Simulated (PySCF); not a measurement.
Species: trans-decalin, C10H18.
Geometry (PBE0-D3(BJ)/def2-SVP, Å), atoms numbered from 1 in this order:
```
atom  x, y, z in Å
C1    -2.5075   -0.7295    0.2879
C2    -2.5044    0.7870    0.1312
C3    -1.1912    1.3898    0.6152
C4     0.0175    0.7661   -0.0772
C5     1.3366    1.3632    0.4053
C6     2.5390    0.7339   -0.2876
C7     2.5360   -0.7825   -0.1308
C8     1.2227   -1.3853   -0.6147
C9     0.0140   -0.7617    0.0777
C10   -1.3051   -1.3588   -0.4049
H11   -2.4781   -0.9821    1.3634
H12   -3.4449   -1.1563   -0.1044
H13   -3.3550    1.2327    0.6722
H14   -2.6477    1.0410   -0.9347
H15   -1.0950    1.2320    1.7057
H16   -1.1870    2.4820    0.4611
H17   -0.0703    0.9776   -1.1628
H18    1.4183    1.2060    1.4971
H19    1.3297    2.4556    0.2520
H20    2.5094    0.9865   -1.3630
H21    3.4764    1.1608    0.1046
H22    3.3865   -1.2282   -0.6719
H23    2.6794   -1.0365    0.9351
H24    1.2186   -2.4776   -0.4606
H25    1.1265   -1.2277   -1.7053
H26    0.1018   -0.9732    1.1633
H27   -1.3867   -1.2016   -1.4967
H28   -1.2981   -2.4511   -0.2515
```

Computed with PySCF at PBE0/pcSseg-1, non-relativistic, on one gas-phase PBE0-D3(BJ)/def2-SVP geometry that isn't relaxed in the solvent. The solvent is an IEF-PCM continuum (van der Waals radii × 1.2). Only the electrostatic response of the medium enters.

Gas phase at PBE0/pcSseg-1: HOMO -7.92 eV, LUMO 1.47 eV, dipole 0.00 D.

Q: What does the continuum do to the energy, the frontier levels and the dipole at PBE0/pcSseg-1 in benzene and water?

A: 
```tsv
solvent	ε	E(solvent) − E(gas) (kcal/mol)	polarisation term (kcal/mol)	distortion of the solute (kcal/mol)	HOMO (eV)	LUMO (eV)	dipole (D)
benzene	2.271	-0.27	-0.27	0.00	-7.85	1.56	0.00
water	78.36	-0.61	-0.63	0.02	-7.81	1.63	0.00
```

Polarisation term: ½ Σ q·V over the induced surface charges. Distortion: the rise of the solute's own energy as its density leaves the gas-phase optimum. Charge and dipole vanish, so a point-dipole model would give no lowering at all.

Q: Which ESP-fitted charges (PBE0/pcSseg-1) respond most in benzene (means over atoms taken as equivalent)?

A: 
```tsv
atoms	environment	gas (e)	solvent (e)	change
C4/C9	sp3 carbon at a ring junction	+0.169	+0.174	+0.005
C3/C5/C8/C10	ring CH2 carbon	-0.191	-0.195	-0.004
H15/H18/H25/H27	methylene hydrogen	+0.040	+0.041	+0.001
H16/H19/H24/H28	methylene hydrogen	+0.045	+0.046	+0.001
C1/C2/C6/C7	ring CH2 carbon	+0.004	+0.004	0.000
H17/H26	methine hydrogen	-0.004	-0.005	-0.001
```

The run took 80 s of wall time on x86-64 server, one thread, no GPU (shared host). This is the whole shielding run at PBE0/pcSseg-1 in water, SCF included.
